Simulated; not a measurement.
Gas-phase reaction R1 → P1, each structure at its B3LYP-D3(BJ)/def2-TZVP stationary point, reached from a drawn start; harmonic modes at that level show minima.
R1, ClH7OSn2 (SMILES Cl.[SnH3][O][SnH3]) (charge 0, multiplicity 1):
```xyz
11

O      0.10569    -0.16392    -0.21110
Sn    -1.76169    -0.47991     0.41367
H     -1.81557    -2.11440     0.89101
H     -2.76151    -0.11673    -0.91732
H     -1.98352     0.60141     1.72287
Sn     1.52198     1.10115     0.39018
H      0.87068     2.67185     0.20870
H      2.82860     0.77466    -0.64816
H      1.83244     0.72816     2.02980
H      0.46404    -1.08771    -1.41947
Cl     0.69867    -1.91476    -2.46018
```
P1, ClH7OSn2 (SMILES [Cl][SnH3].[OH][SnH3]) (charge 0, multiplicity 1):
```tsv
atom	x (Å)	y (Å)	z (Å)
Sn	-0.9495	-1.6296	1.0423
H	-1.2153	-3.2483	1.5546
H	-1.7015	-1.3608	-0.4571
H	-1.3125	-0.5638	2.3171
Cl	1.4027	-1.6312	0.6964
Sn	0.9054	1.3593	-1.2958
H	0.4818	2.8379	-2.0540
H	0.6303	0.0180	-2.3010
H	2.4631	1.4437	-0.6064
O	-0.4378	1.1072	0.1700
H	-0.2668	1.6676	0.9339
```

P less R. No zero-point or thermal terms; no spin–orbit coupling. One arrangement of each flexible species, with no search for the lowest. No counterpoise correction.

Correlated levels freeze the cores. In cc and def2 sets filled d and f shells under p-block atoms count as core.

Codes used: unnamed code (Gaussian orbitals). No computed number here is a measurement. Elements past Kr take the def2 small-core potentials, without spin–orbit coupling.

Total energies in hartree:

| structure | PBE/def2-TZVPPD | B3LYP/def2-TZVPPD | CCSD(T)/def2-TZVPPD |
|---|---|---|---|
| R1 | -967.984797 | -968.448021 | -965.956043 |
| P1 | -968.003237 | -968.467290 | -965.975967 |

Task: Work out the reaction energy at each level in kJ/mol (1 hartree = 2625.49964 kJ/mol), and say how far PBE/def2-TZVPPD lies from CCSD(T)/def2-TZVPPD.

Result: 
- PBE/def2-TZVPPD: (-968.003237) − (-967.984797) = -0.018440 hartree = -48.4 kJ/mol
- B3LYP/def2-TZVPPD: (-968.467290) − (-968.448021) = -0.019269 hartree = -50.6 kJ/mol
- CCSD(T)/def2-TZVPPD: (-965.975967) − (-965.956043) = -0.019924 hartree = -52.3 kJ/mol
PBE/def2-TZVPPD less CCSD(T)/def2-TZVPPD: 3.9 kJ/mol. CCSD(T)/def2-TZVPPD is the level counted from, the highest shown, and no exact or measured value.

The program is a first-principles code.
